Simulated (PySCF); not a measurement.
B(Me)(OH)(SeH) (CH5BOSe), SMILES CB(O)[SeH]. Atoms are numbered in the order given.

```xyz
9

B     -0.1267     0.9345     0.0000
C      1.1561     1.8530     0.0000
H      1.1549     2.5126    -0.8866
H      1.1549     2.5126     0.8866
H      2.1042     1.2959     0.0000
O     -1.3948     1.4228     0.0000
H     -1.4330     2.3884     0.0000
Se     0.0948    -1.0165     0.0000
H     -1.3486    -1.3217     0.0000
```
Charge 0, spin multiplicity 1.

Coordinates come from a B3LYP-D3(BJ)/def2-SVP optimisation. The structure was generated by enumeration, and PubChem lists no compound with its InChIKey, so it may never have been made. One conformer was computed; it need not be the lowest.

Level of theory: M06-2X/def2-TZVP in PySCF.

Atomic charges (e):

| atom | Löwdin | meta-Löwdin | Mulliken |
|---|---|---|---|
| B1 | -1.03 | 0.24 | 0.27 |
| C2 | -0.29 | -0.47 | -0.50 |
| H3 | 0.15 | 0.13 | 0.15 |
| H4 | 0.15 | 0.13 | 0.15 |
| H5 | 0.15 | 0.13 | 0.15 |
| O6 | 0.19 | -0.51 | -0.41 |
| H7 | 0.22 | 0.35 | 0.33 |
| Se8 | 0.40 | -0.06 | -0.27 |
| H9 | 0.07 | 0.07 | 0.13 |

### Question
Give the Mayer and Wiberg (Löwdin basis) orders of the bonds. (The exact figures need the calculation; the answer reports its results.)

### Answer

```json
[
 {"bond": "B1–C2", "Mayer": "1.02", "Wiberg": "1.34"},
 {"bond": "C2–H3", "Mayer": "0.94", "Wiberg": "0.85"},
 {"bond": "C2–H4", "Mayer": "0.94", "Wiberg": "0.85"},
 {"bond": "C2–H5", "Mayer": "0.96", "Wiberg": "0.87"},
 {"bond": "B1–O6", "Mayer": "1.34", "Wiberg": "2.02"},
 {"bond": "O6–H7", "Mayer": "0.86", "Wiberg": "0.93"},
 {"bond": "B1–Se8", "Mayer": "1.22", "Wiberg": "1.81"},
 {"bond": "Se8–H9", "Mayer": "0.96", "Wiberg": "0.97"}
]
```
